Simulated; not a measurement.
The numbers below are computed, except where a source is named.
Cf II, configuration [Rn] 5f11 (not the ground configuration).

Code: a radial shooting solver on a logarithmic mesh with Libxc functionals. Model: scalar-relativistic Kohn-Sham, SCAN, spin-unpolarised, spherical densities, finite nucleus; meta-GGA in the generalised Kohn-Sham scheme; Fermi nuclear charge, rms radius 5.84 fm (estimated from 0.836 A^(1/3) + 0.57 fm).

Energy parts (eV):
total: -895732.80
kinetic: 1082836.61
electron-nucleus: -2294462.26
Hartree: 330356.42
exchange-correlation: -14463.56

Orbitals (lengths in bohr, moments of r in powers of bohr; r(90%) holds 90 % of the orbital's charge):
orbital,occ.,eigenvalue (eV),<r^2>,r(90%)
1s,2,-135627.9,0.0002179,0.0231
2s,2,-26033.72,0.003225,0.0815
2p,6,-21114.75,0.002991,0.0809
3s,2,-6721.727,0.02066,0.197
3p,6,-5371.622,0.02277,0.210
3d,10,-4308.002,0.01910,0.198
4s,2,-1783.348,0.09407,0.412
4p,6,-1342.191,0.1116,0.452
4d,10,-935.2336,0.1211,0.479
4f,14,-519.7853,0.1159,0.485
5s,2,-406.9887,0.3892,0.831
5p,6,-267.0812,0.4985,0.946
5d,10,-129.2169,0.6786,1.12
5f,11,-5.9316,2.095,2.11
6s,2,-58.0968,1.956,1.89
6p,6,-27.3016,3.264,2.48

The highest occupied level is 5f at -5.932 eV. Summed over all electrons, <r^2> = 61.18 bohr^2, which gives a Langevin (diamagnetic) susceptibility term of -48.5 x 10^-6 cm^3/mol.

Cost: the calculation behind this needed 0.18 s on one thread (processor not recorded).
